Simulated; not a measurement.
Total energies of Ga(PH3)Et3 (C6H18GaP) from the program at PBE0-D4/def2-TZVP, gas phase (1 Eh = 27.2114 eV = 2625.5 kJ/mol). The reference geometry is relaxed at r2SCAN-D4/def2-SVP.

```xyz
26

Ga    0.360    0.115   -0.396
P    -1.375   -0.437    1.508
H    -2.769   -0.273    1.276
H    -1.325    0.261    2.746
H    -1.446   -1.748    2.054
C     1.803    0.790    0.811
C     2.360   -0.253    1.782
H     1.438    1.676    1.362
H     2.618    1.170    0.166
H     3.157    0.146    2.436
H     1.577   -0.655    2.452
H     2.785   -1.121    1.248
C    -0.784    1.438   -1.361
C    -1.137    2.687   -0.550
H    -1.702    0.938   -1.720
H    -0.240    1.733   -2.279
H    -1.768    3.402   -1.109
H    -1.690    2.437    0.375
H    -0.233    3.234   -0.231
C     0.498   -1.744   -1.114
C    -0.804   -2.302   -1.692
H     0.890   -2.415   -0.326
H     1.279   -1.735   -1.898
H    -0.699   -3.331   -2.083
H    -1.612   -2.335   -0.937
H    -1.181   -1.678   -2.521
```

```
                 state   geometry  energy (Eh)
      charge 0 singlet  reference  -2505.09987
      charge 1 doublet  reference  -2504.79989
     charge -1 doublet  reference  -2505.04589
free Ga atom (doublet)          –  -1924.55212
 free P atom (quartet)          –   -341.13505
 free H atom (doublet)          –     -0.50104
 free C atom (triplet)          –    -37.80537
```

Problem. Work out the vertical ionisation energy to the doublet.

Solution. E(charge 1 doublet) − E(charge 0 singlet) = -2504.79989 − (-2505.09987) = 0.29998 Eh = 8.16 eV. For comparison, −ε of the highest occupied level is 6.50 eV at this level, 1.66 eV less.

Problem. Work out the vertical electron affinity, to the doublet.

Solution. E(charge 0 singlet) − E(charge -1 doublet) = -2505.09987 − (-2505.04589) = -0.05398 Eh = -1.47 eV; negative, so the extra electron isn't bound. The basis lacks diffuse functions, which makes affinities too small.

Problem. Give the fundamental gap IE − EA, the Mulliken electronegativity (IE + EA)/2 and the hardness (IE − EA)/2.

Solution. From the values in Eh: IE − EA = 0.29998 − (-0.05398) = 0.35396 Eh = 9.63 eV; (IE + EA)/2 = 3.35 eV; (IE − EA)/2 = 4.82 eV. The HOMO–LUMO gap of the same run is 6.45 eV, 3.18 eV smaller than the fundamental gap.

Problem. What is the binding energy per atom against free atoms?

Solution. Atoms: 1 × (-1924.55212) + 1 × (-341.13505) + 18 × (-0.50104) + 6 × (-37.80537) = -2501.53811 Eh. Binding: -2501.53811 − (-2505.09987) = 3.56176 Eh = 96.92 eV, or 3.73 eV for each of 26 atoms (no zero-point energy, no counterpoise term).

At PBE0-D4/def2-TZVP the highest occupied level of the charge -1 doublet lies above zero (up to 3.08 eV). By energy differences it is unbound by 1.47 eV (vertical, to the charge 0 singlet, at PBE0-D4/def2-TZVP) and held by the finite basis.

Time and hardware: 3 timed runs behind this (PBE0-D4/def2-TZVP single point; inputs of 26 atoms) took 16 s to 2.6 min of wall time each, on 4 threads of Intel Xeon Platinum 8488C. Launch command: `dft run in.yaml --threads 4 --pin off --events-out ev --progress --plain --max-ram 6963MiB`. The hosts were shared, and the program was a development build.
